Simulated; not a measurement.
The same path of C$_{2}$H$_{8}$BFOSi (14 atoms, charge 0, multiplicity 1) was run twice with different band settings. The coordinate that changes most is the dihedral B2–O3–Si4–C5.

These are results of RKS B3LYP-D4/6-31G*, not measurements.

Relaxed end points:

```xyz
14
Properties=species:S:1:pos:R:3
C 0.618 -2.644 0.139
B 0.482 -1.092 -0.032
O -0.595 -0.430 0.482
Si -1.023 1.175 0.539
C -0.057 2.234 -0.649
F -0.746 1.684 2.044
H -0.224 -3.102 0.668
H 0.729 -3.130 -0.840
H 1.543 -2.878 0.687
H 1.320 -0.456 -0.622
H -2.485 1.233 0.314
H -0.213 1.906 -1.683
H -0.378 3.279 -0.574
H 1.017 2.193 -0.443
```

```xyz
14
Properties=species:S:1:pos:R:3
C 0.434 -2.730 -0.044
B -0.444 -1.432 -0.068
O 0.096 -0.223 0.268
Si -0.616 1.277 0.369
C 0.576 2.542 -0.289
F -0.907 1.573 1.926
H 1.478 -2.547 0.230
H 0.008 -3.454 0.665
H 0.406 -3.231 -1.022
H -1.607 -1.470 -0.383
H -1.921 1.253 -0.336
H 0.781 2.362 -1.351
H 0.174 3.556 -0.188
H 1.527 2.495 0.251
```

Common settings: movable images 9; climbing image yes; spring 5.0 eV/Å²; start path IDPP; force threshold 0.05 eV/Å; end points relaxed.

| run | optimiser | iteration limit |
| --- | --- | --- |
| 1 | quadratic models (default) | 51 |
| 2 | lbfgs | 60 |

Q: What does each run give, and how far can it be trusted?

A: Run 1: converged after 8 iterations, highest image 0.028 eV above the first end. A vibrational analysis at the climbing image gives one clearly imaginary mode, 53i cm⁻¹: a first-order saddle point.
Run 2: converged after 20 iterations, highest image 0.028 eV above the first end. Another band between the same ends (9 images) ends at a top of the same energy, where a vibrational analysis finds 1 clearly imaginary mode.

Wall time of the runs: B3LYP-D4/6-31G* relaxation (2 runs, 14 atoms), 77 to 83 s each; B3LYP-D4/6-31G* vibrational analysis, 2.7 min; B3LYP-D4/6-31G* path search (2 runs, 14 atoms), 3.3 to 6.8 min each. They ran on 2 threads of Intel Xeon Platinum 8375C (Ice Lake). Launch command: `dft run input.yaml --threads 2 --pin off --max-ram 3072MiB --backend cpu --events-out ev --progress --plain --runs-dir out`. This isn't a like-for-like benchmark. The hosts were shared, so the times are rough. The program was a development build.
